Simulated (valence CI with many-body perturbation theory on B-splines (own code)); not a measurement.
**Which ion has this spectrum?**

A relativistic CI+MBPT calculation for an atom or ion with 49 electrons gives these levels (eV):

| J | Parity | E | g |
| --- | --- | --- | --- |
| 9/2 | odd | 0.000 | 0.81 |
| 3/2 | odd | 8.330 | 0.80 |
| 5/2 | odd | 13.704 | 0.80 |
| 11/2 | odd | 21.658 | 0.98 |
| 9/2 | odd | 26.011 | 0.99 |
| 13/2 | odd | 28.927 | 1.00 |
| 5/2 | odd | 29.172 | 0.99 |
| 3/2 | odd | 29.482 | 1.26 |
| 7/2 | odd | 29.603 | 0.99 |
| 15/2 | odd | 32.849 | 1.02 |
| 7/2 | odd | 33.374 | 1.06 |
| 1/2 | odd | 35.870 | 0.23 |
| 5/2 | odd | 35.901 | 1.09 |
| 3/2 | odd | 36.006 | 1.04 |

The energies are calculated, and their last digits are not significant.

(1) Which is it?
A. Cf49+
B. No53+
C. Fm51+
D. Es50+

## Answers

(1) C. Fm51+, ground level (4f5/2^3) J=9/2.

The run behind this took 41 s (wall time) on one thread of Intel Xeon at 2.3 GHz. The host was shared with other jobs.
